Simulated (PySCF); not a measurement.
A side-by-side comparison of computed properties.

First species: H9N3OSi2.
SMILES: `N[SiH](N)N[SiH2]O`

Second species: C₄H₈F (charge +1).
SMILES: `C(F)[C+](C)C`

Levels: CAM-B3LYP/def2-SVPD for HOMO energy, LUMO energy, HOMO–LUMO gap and static isotropic polarisability; TDDFT CAM-B3LYP/def2-SVPD for lowest singlet excitation; TDA CAM-B3LYP/def2-SVPD for lowest triplet excitation (Tamm–Dancoff). Geometries: GFN2-xTB. Each structure is a single optimised conformer of the isolated species, non-relativistic unless stated. Electronic properties by PySCF.

Dipoles, sizes and rotational constants follow the conformer. The torsions of the flexible species, by atom-mapped SMILES:
- `[CH3:1][C+:2]([CH3:3])[CH2:4][F:5]`: C1–C2–C4–F5 -179°

The conformers of `N[SiH](N)N[SiH2]O` aren't listed.

Values for the first species:

| Property | Result |
| --- | --- |
| HOMO energy | -8.62 eV |
| LUMO energy | 0.91 eV |
| HOMO–LUMO gap | 9.53 eV |
| Lowest singlet excitation | 6.53 eV |
| Lowest triplet excitation (Tamm–Dancoff) | 6.34 eV |
| Static isotropic polarisability | 76.8 au |

**Question.** Estimate the same properties for the second species, and the change in each.

**Answer.** 
```tsv
property	first	second	second less first
HOMO energy	-8.62 eV	-17.07 eV	-8.45 eV
LUMO energy	0.91 eV	-7.81 eV	-8.72 eV
HOMO–LUMO gap	9.53 eV	9.26 eV	-0.27 eV
lowest singlet excitation	6.53 eV	5.33 eV	-1.20 eV
lowest triplet excitation (Tamm–Dancoff)	6.34 eV	4.83 eV	-1.51 eV
static isotropic polarisability	76.8 au	46.8 au	-30.0 au
```

On the first: The principal polarisabilities are 70.1, 74.4 and 86.0 au; their mean is the isotropic value. No computed singlet falls in the visible range (750 to 380 nm, 1.65 to 3.26 eV); S1 lies 3.27 eV above its blue end.

On the second: The polarisability is 6.94 Å³ as a volume (1 au = 0.148185 Å³), or 1.17 au for each of the 40 electrons. In wavenumbers S1 is 43000 cm⁻¹ (1 eV = 8065.54 cm⁻¹).

Cost: of two timed runs behind this (TDDFT CAM-B3LYP/def2-SVPD; inputs of 13 to 15 atoms), the shorter needed 45 s of wall time and the longer 46 s, on one thread of Arm Neoverse V1 or Intel Xeon at 2.5 GHz. The hosts were shared with other jobs.
